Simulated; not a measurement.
Start from `C[Si](O)(O)F` and change one atom or group to get `C[Si](O)(F)[TeH]`.

PBE0-D4/def2-TZVP geometries, multiplicity 1. Each molecule was computed in one conformer, which needn't be the lowest.

Elements past krypton have def2 core potentials.  Spin–orbit coupling is left out; it splits and shifts lone-pair levels of the heavy atoms by tenths of an eV.

```csv
property,`C[Si](O)(O)F`
HOMO–LUMO gap (PBE/def2-TZVPP) / eV,7.34
size of the dipole moment (ωB97M-V/def2-TZVPP) / D,1.18
HOMO–LUMO gap (PBE0/def2-TZVPP) / eV,9.82
HOMO energy (B3LYP/def2-TZVPP) / eV,-8.94
LUMO energy (B3LYP/def2-TZVPP) / eV,0.25
HOMO energy (ωB97M-V/def2-TZVPP) / eV,-11.54
```

Problem. What does the change do to each property? (An estimate is asked.)

Solution. Computed: 
```csv
property,`C[Si](O)(F)[TeH]`,shift
HOMO–LUMO gap (PBE/def2-TZVPP) / eV,4.15,-3.19
size of the dipole moment (ωB97M-V/def2-TZVPP) / D,0.69,-0.49
HOMO–LUMO gap (PBE0/def2-TZVPP) / eV,6.02,-3.80
HOMO energy (B3LYP/def2-TZVPP) / eV,-6.40,2.54
LUMO energy (B3LYP/def2-TZVPP) / eV,-0.85,-1.10
HOMO energy (ωB97M-V/def2-TZVPP) / eV,-8.71,2.83
```

With PBE0 the HOMO rises by 2.55 eV and the LUMO falls by 1.26 eV, so the gap narrows by about 3.81 eV. PBE moves the HOMO by 1.99 eV and ωB97M-V by 2.83 eV. Dipoles are sizes alone; their direction can turn.

B3LYP here is the variant with VWN-RPA as its local correlation; programs differ in this.

Positive LUMOs are unbound, so they and the gaps depend on the basis.

Wall-clock times of runs on species here (10 atoms): PBE0-D4/def2-TZVPP single point (2 runs), 2.5 to 6.5 s each on 2 to 4 threads; PBE0-D4/def2-TZVP vibrational analysis, 1.8 min on one NVIDIA H100 GPU, with 2 threads. They ran on AMD EPYC 7R13 or AMD EPYC 9R14. The hosts and some GPUs were shared, and the program was a development build.
